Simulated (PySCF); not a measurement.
Job file and geometry (Å, from GFN2-xTB) of an NMR shielding run on `F[SiH](F)/C=C/CN[SiH3]`, C₃H₉F₂NSi₂, GIAO PBE0/pcSseg-1 NMR shielding, non-relativistic, gas phase in PySCF; density fitting, a coarse starting grid and PySCF grid level 2 are the driver's defaults:

```
$ OMP_NUM_THREADS=1 python probes_run.py task.json out

{"job": {"kind": "nmr", "xc": "PBE0", "basis": "pcSseg-1"}, "charge": 0, "multiplicity": 1}
F      3.156561     1.668574     1.953068
Si     2.868475     0.441096     0.964513
F      3.702025     0.851039    -0.339786
C      1.051538     0.368056     0.558089
C      0.552610     0.311364    -0.672605
C     -0.907111     0.258502    -1.019587
N     -1.819732     0.273853     0.090689
Si    -2.305894    -1.142744     0.935704
H      3.505195    -0.722440     1.536500
H      0.355483     0.356213     1.388761
H      1.210451     0.315301    -1.531800
H     -1.087941    -0.655512    -1.594437
H     -1.126326     1.105354    -1.685927
H     -1.762846     1.141190     0.602905
H     -2.877544    -2.025233    -0.082241
H     -3.283180    -0.651320     1.902499
H     -1.238762    -1.881261     1.633207
```

**Question.** Write the output of this run.

**Answer.** 
```
coarse grid: 15320 points
cycle   1  E = -952.4028770852  dE =  7.423e-01  |g| = 8.052e-01  |ddm| = 3.744e+00
cycle   2  E = -952.3025765644  dE =  1.003e-01  |g| = 1.158e+00  |ddm| = 1.377e+00
cycle   3  E = -952.5156642104  dE = -2.131e-01  |g| = 6.762e-02  |ddm| = 8.338e-01
cycle   4  E = -952.5163869956  dE = -7.228e-04  |g| = 3.457e-02  |ddm| = 8.383e-02
cycle   5  E = -952.5166653304  dE = -2.783e-04  |g| = 9.423e-03  |ddm| = 3.536e-02
cycle   6  E = -952.5166829771  dE = -1.765e-05  |g| = 4.149e-03  |ddm| = 1.184e-02
cycle   7  E = -952.5166875493  dE = -4.572e-06  |g| = 4.445e-04  |ddm| = 3.848e-03
final grid: 140024 points
cycle   8  E = -952.5709641984  dE = -3.380e-05  |g| = 7.020e-03  |ddm| = 2.528e-02
cycle   9  E = -952.5709564066  dE =  7.792e-06  |g| = 9.026e-03  |ddm| = 1.490e-02
cycle  10  E = -952.5709763844  dE = -1.998e-05  |g| = 9.503e-04  |ddm| = 8.753e-03
cycle  11  E = -952.5709765762  dE = -1.918e-07  |g| = 2.969e-04  |ddm| = 1.027e-03
cycle  12  E = -952.5709765963  dE = -2.012e-08  |g| = 8.847e-05  |ddm| = 2.831e-04
cycle  13  E = -952.5709765977  dE = -1.457e-09  |g| = 3.489e-05  |ddm| = 9.121e-05
cycle  14  E = -952.5709765980  dE = -2.706e-10  |g| = 3.168e-06  |ddm| = 3.408e-05
converged SCF energy = -952.5709765980

GIAO shielding tensors (ppm)
atom      isotropic    diamagn.    paramagn.     s11        s22        s33       span
  0 F      322.129     466.115    -143.986    248.460    350.699    367.229    118.768
  1 Si     366.755     875.650    -508.894    327.403    371.495    401.369     73.966
  2 F      336.403     468.566    -132.163    262.843    367.486    378.880    116.037
  3 C       65.357     263.484    -198.126    -40.669     58.407    178.334    219.002
  4 C       22.299     258.697    -236.398   -108.360     21.632    153.625    261.984
  5 C      134.177     245.186    -111.009    119.643    129.349    153.540     33.897
  6 N      254.847     324.717     -69.870    221.314    249.577    293.651     72.338
  7 Si     404.459     880.282    -475.823    355.200    381.100    477.079    121.879
  8 H       26.585      27.906      -1.321     23.577     23.775     32.405      8.828
  9 H       25.781      35.867     -10.086     22.349     24.230     30.765      8.416
 10 H       24.852      33.725      -8.872     22.507     22.965     29.085      6.579
 11 H       28.288      31.007      -2.719     23.580     28.192     33.092      9.512
 12 H       27.734      29.221      -1.487     21.850     27.142     34.210     12.360
 13 H       31.713      34.534      -2.821     23.993     28.826     42.320     18.327
 14 H       27.186      29.339      -2.153     23.389     25.627     32.541      9.152
 15 H       26.980      28.982      -2.002     23.747     24.868     32.326      8.579
 16 H       26.909      30.460      -3.551     22.347     26.512     31.868      9.521
```

Size and cost of the density-fitted run: 195 basis functions, 25 s wall time on 1 thread of an Arm Neoverse V2, shared host; peak memory 0.91 GiB.
